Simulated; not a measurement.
Reaction (cleavage of the Si–Ge bond): `[F][Ge]([F])([SiH3])[Cl]` + `[SiH3]C[AsH2]` → `[SiH3]C[AsH][SiH3]` + `[F][GeH]([F])[Cl]`

Gas-phase electronic energies from the program, PBE0-D4/def2-TZVP geometries. CCSD(T)/CBS adds triple-zeta CCSD(T) − MP2 to the extrapolated MP2 energy (def2 sets, frozen cores). Functionals use def2-TZVPP. B3LYP here is the variant with VWN-RPA as its local correlation; programs differ in this. For As, Ge outer-core shells are correlated without core-valence functions, which leaves a few kJ/mol of doubt a bond. Scalar relativity is left out up to krypton. Each species was taken in one conformer, which may not be the lowest.

```json
{"species": "`[F][Ge]([F])([SiH3])[Cl]`", "B3LYP-D4 energy (Eh)": "-3028.52557"}
{"species": "`[SiH3]C[AsH2]`", "B3LYP-D4 energy (Eh)": "-2567.78129"}
{"species": "`[SiH3]C[AsH][SiH3]`", "B3LYP-D4 energy (Eh)": "-2858.52244"}
{"species": "`[F][GeH]([F])[Cl]`", "B3LYP-D4 energy (Eh)": "-2737.78241"}
```

Question: Work out ΔE.

Answer: ΔE = (-2858.52244) + (-2737.78241) − (-3028.52557) − (-2567.78129) = 0.00201 Eh = +1.3 kcal/mol. CCSD(T)/CBS gives -0.2 kcal/mol.

Largest T1 diagnostic among the species: 0.012.

From PBE to PBE0 (25 % exact exchange), in def2-TZVPP and without D4, ΔE moves by −1.0 kcal/mol.

Wall times of runs on species here (5 to 13 atoms): PBE0-D4/def2-TZVPP single point (4 runs), 2.9 to 6 s each; CCSD(T)/def2-TZVPP single point (4 runs), 27 s to 6.6 min each. They ran on 2 to 4 threads of Arm Neoverse V1 or Arm Neoverse V2 (where recorded). Some hosts were shared, and the program was a development build.
